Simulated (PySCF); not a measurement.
Two-component Hartree-Fock for Mt⁹²⁺ (meitnerium, charge +92)

Start: [Ne] 3s2 3p5; 3p1/2 filled at m_j = +1/2; 3p3/2 filled at m_j = -3/2, -1/2, +1/2, +3/2. Calculated with PySCF 2.14 in an uncontracted even-tempered set (17 s from 44 bohr⁻², ratio 2.4; 15 p from 57 bohr⁻², ratio 2.4; 4 d from 190 bohr⁻², ratio 2.6; 4 f from 290 bohr⁻², ratio 2.6): generalised Hartree-Fock with the X2C-1e Hamiltonian and a Gaussian nucleus; one run each with spin-orbit coupling (SO) screened by Boettger's factors, then bare. This is a chosen level, not necessarily the ground level.

```json
{"spinor shell": "1s1/2", "electrons": "2", "ε, screened SO (eV)": "-187938.1", "ε, bare SO (eV)": "-187928.5", "weight of nominal j (bare SO)": "1.000", "rms radius, bare SO (bohr)": "0.0114"}
{"spinor shell": "2s1/2", "electrons": "2", "ε, screened SO (eV)": "-45147.7", "ε, bare SO (eV)": "-45145.3", "weight of nominal j (bare SO)": "1.000", "rms radius, bare SO (bohr)": "0.0463"}
{"spinor shell": "2p1/2", "electrons": "2", "ε, screened SO (eV)": "-44156.9", "ε, bare SO (eV)": "-44370.3", "weight of nominal j (bare SO)": "1.000", "rms radius, bare SO (bohr)": "0.0377"}
{"spinor shell": "2p3/2", "electrons": "4", "ε, screened SO (eV)": "-34761.5", "ε, bare SO (eV)": "-34725.7", "weight of nominal j (bare SO)": "1.000", "rms radius, bare SO (bohr)": "0.0496"}
{"spinor shell": "3s1/2", "electrons": "2", "ε, screened SO (eV)": "-17703.2", "ε, bare SO (eV)": "-17702.6", "weight of nominal j (bare SO)": "1.000", "rms radius, bare SO (bohr)": "0.115"}
{"spinor shell": "3p1/2", "electrons": "1", "ε, screened SO (eV)": "-17331.5", "ε, bare SO (eV)": "-17386.9", "weight of nominal j (bare SO)": "1.000", "rms radius, bare SO (bohr)": "0.107"}
{"spinor shell": "3p3/2", "electrons": "4", "ε, screened SO (eV)": "-14760.6", "ε, bare SO (eV)": "-14750.4", "weight of nominal j (bare SO)": "1.000", "rms radius, bare SO (bohr)": "0.127"}
```

```tsv
quantity	screened SO	bare SO
E (hartree)	-31713.61142	-31724.95693
M_J	1/2	1/2
⟨J²⟩	0.750	0.750
⟨L²⟩	2.270	2.282
⟨S²⟩	1.019	1.032
```

Each row is a mean over spinors that exchange with the open shell spreads, by up to 46.798 eV (2p1/2).

Breit and QED terms are absent; they matter most for the inner s and p1/2 levels.

Densities and radii are taken from the X2C orbitals without a picture-change correction, which distorts them close to the nucleus.
